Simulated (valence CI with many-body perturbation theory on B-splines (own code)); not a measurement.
# Th27+ in brief

Method: configuration interaction combined with many-body perturbation theory (CI+MBPT): three valence electrons over a frozen Dirac-Fock core [Kr] 4d10 4f14, radial functions for each j: 9 s, 9 p, 8 d, 6 f, 3 g, 1 h, with the one-electron correlation potential Σ1 (screened to all orders), the two-electron term Σ2, the three-electron term Σ3, Breit, model QED; selected single and double excitations, second order for the rest, scaled by the run's own slope (own B-spline code, finite nucleus).

No measured spectrum was set against this ion. As an estimate, large intervals hold to a few tenths of a per cent, small ones and those within an open d or f shell to about a per cent. The list stops below the first excitations out of the core.

Levels are named by their leading jj configuration (3d3/2^4 stands for four electrons in 3d with j = 3/2), which in mixed levels can hold well under half, so a name can repeat and another be missing.

Rates and lifetimes use the calculated energies. Strong lines usually hold to 10 to 20 %, long lifetimes can be off by a factor of two.

**Question.** What is the ground level?

**Answer.** (5s^2 5p1/2) J=1/2, composition 100 % 5s2 5p 2P°, g = 0.663.

**Question.** What is the ionisation energy?

**Answer.** 851.77 eV; NIST lists 870 ± 40 eV (theoretical).

**Question.** Where does the other parity begin?

**Answer.** At (5s 5p1/2^2) J=1/2, 504450 cm⁻¹.

**Question.** Among levels below 1131800 cm⁻¹, which E1 lines absorb most strongly from the ground level?

**Answer.** to (5s 5p1/2 5p3/2) J=3/2 at 9.755 nm, f = 0.673; to (5s 5p1/2 5p3/2) J=1/2 at 9.683 nm, f = 0.579; to (5s 5p1/2^2) J=1/2 at 19.82 nm, f = 0.121.

**Question.** How well does LS coupling describe the low levels?

**Answer.** Among the lowest 7 levels the leading LS term, summed over configurations, holds 78 % on average. For single configurations the figures are 77 % in LS and 98 % in jj coupling. Terms mix most in the J = 1/2 level at 504450 cm⁻¹, where the leading one holds 56 %.

Run time: the run behind this took 81 s (wall time) on one thread of Arm Neoverse V1. The host was shared with other jobs.
